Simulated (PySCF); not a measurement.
Species: C₆H₉NS.
SMILES with atom numbers: `[CH3:1][C:2]#[C:3][CH2:4][N:5]([CH3:6])[CH:7]=[S:8]` (hydrogens: H9, H10, H11 on C1; H12, H13 on C4; H14, H15, H16 on C6; H17 on C7)

Structure used (GFN2-xTB), in Å, numbered top down from 1:
```xyz
17
C6H9NS angstrom
C      3.2872    0.0813    0.6950
C      1.9560    0.0346    0.1338
C      0.8635   -0.0110   -0.3576
C     -0.4802   -0.0623   -0.9058
N     -1.4814   -0.1433    0.1415
C     -1.5456    0.9798    1.0389
C     -2.2821   -1.1989    0.2554
S     -2.3001   -2.5104   -0.7232
H      3.6690   -0.9299    0.8310
H      3.2683    0.5864    1.6606
H      3.9528    0.6249    0.0253
H     -0.6635    0.8346   -1.5118
H     -0.5924   -0.9525   -1.5345
H     -1.8189    1.8849    0.4886
H     -0.5694    1.1399    1.5031
H     -2.2857    0.8005    1.8158
H     -2.9844   -1.1466    1.0834
```

PySCF, density fitting, gas phase, GFN2-xTB geometry. The standard run uses grid level 2 after a coarse-grid start, the def2-universal JK fitting basis (with tight functions added where the orbital basis needs them), an energy threshold of 1e-9 Eh and DIIS. The changed runs have no coarse-grid stage.

**Question.** Standard PBE0/pcSseg-1: E = -686.387492 Eh, HOMO -6.001 eV, LUMO -0.740 eV, dipole 5.200 D, 14 cycles (coarse-grid cycles included). What changes at PBE0/pcSseg-1 with: damping 0.1 at the start, DIIS from the seventh cycle?

**Answer.** E = -686.387493 Eh (-0.001 mEh), HOMO -6.001 eV (0.000), LUMO -0.740 eV (0.000), dipole 5.201 D (+0.001), 23 SCF cycles. The result matches the standard run within 0.02 mEh and 0.003 eV; such settings steer the iterations and don't enter the energy expression.

The cycles:
```
cycle   1  E = -686.3129058303  dE =  1.180e+00  |g| = 4.899e-01  |ddm| = 4.153e+00
cycle   2  E = -686.2257498202  dE =  8.716e-02  |g| = 7.708e-01  |ddm| = 1.619e+00
cycle   3  E = -685.9774231258  dE =  2.483e-01  |g| = 1.240e+00  |ddm| = 2.310e+00
cycle   4  E = -684.7302358765  dE =  1.247e+00  |g| = 2.528e+00  |ddm| = 4.595e+00
cycle   5  E = -678.7252778433  dE =  6.005e+00  |g| = 4.686e+00  |ddm| = 1.599e+01
cycle   6  E = -605.8015231919  dE =  7.292e+01  |g| = 1.512e+01  |ddm| = 4.700e+01
cycle   7  E = -417.6915060817  dE =  1.881e+02  |g| = 2.422e+01  |ddm| = 7.350e+01
cycle   8  E = -583.0391845603  dE = -1.653e+02  |g| = 1.098e+01  |ddm| = 1.143e+02
cycle   9  E = -632.2176172753  dE = -4.918e+01  |g| = 1.022e+01  |ddm| = 9.976e+01
cycle  10  E = -671.9988037966  dE = -3.978e+01  |g| = 6.142e+00  |ddm| = 1.673e+01
cycle  11  E = -684.0302892164  dE = -1.203e+01  |g| = 2.239e+00  |ddm| = 1.242e+01
cycle  12  E = -671.5081717712  dE =  1.252e+01  |g| = 5.938e+00  |ddm| = 2.228e+01
cycle  13  E = -686.0277049729  dE = -1.452e+01  |g| = 1.102e+00  |ddm| = 2.146e+01
cycle  14  E = -686.3559617450  dE = -3.283e-01  |g| = 3.802e-01  |ddm| = 1.557e+00
cycle  15  E = -686.3757209051  dE = -1.976e-02  |g| = 2.324e-01  |ddm| = 5.792e-01
cycle  16  E = -686.3868204915  dE = -1.110e-02  |g| = 4.964e-02  |ddm| = 2.109e-01
cycle  17  E = -686.3874138119  dE = -5.933e-04  |g| = 1.791e-02  |ddm| = 5.321e-02
cycle  18  E = -686.3874743310  dE = -6.052e-05  |g| = 8.819e-03  |ddm| = 2.329e-02
cycle  19  E = -686.3874896522  dE = -1.532e-05  |g| = 3.535e-03  |ddm| = 9.157e-03
cycle  20  E = -686.3874924764  dE = -2.824e-06  |g| = 1.095e-03  |ddm| = 4.099e-03
cycle  21  E = -686.3874927608  dE = -2.844e-07  |g| = 2.249e-04  |ddm| = 1.117e-03
cycle  22  E = -686.3874927725  dE = -1.175e-08  |g| = 3.505e-05  |ddm| = 2.172e-04
cycle  23  E = -686.3874927728  dE = -2.660e-10  |g| = 1.272e-05  |ddm| = 5.320e-05
```

Timing: of two timed runs behind this (PBE0/pcSseg-1 NMR shielding; inputs of 17 atoms), the shorter took 35 s of wall time and the longer 69 s, on one thread of Arm Neoverse V1 (where recorded). Some hosts were shared with other jobs, which can slow a run.
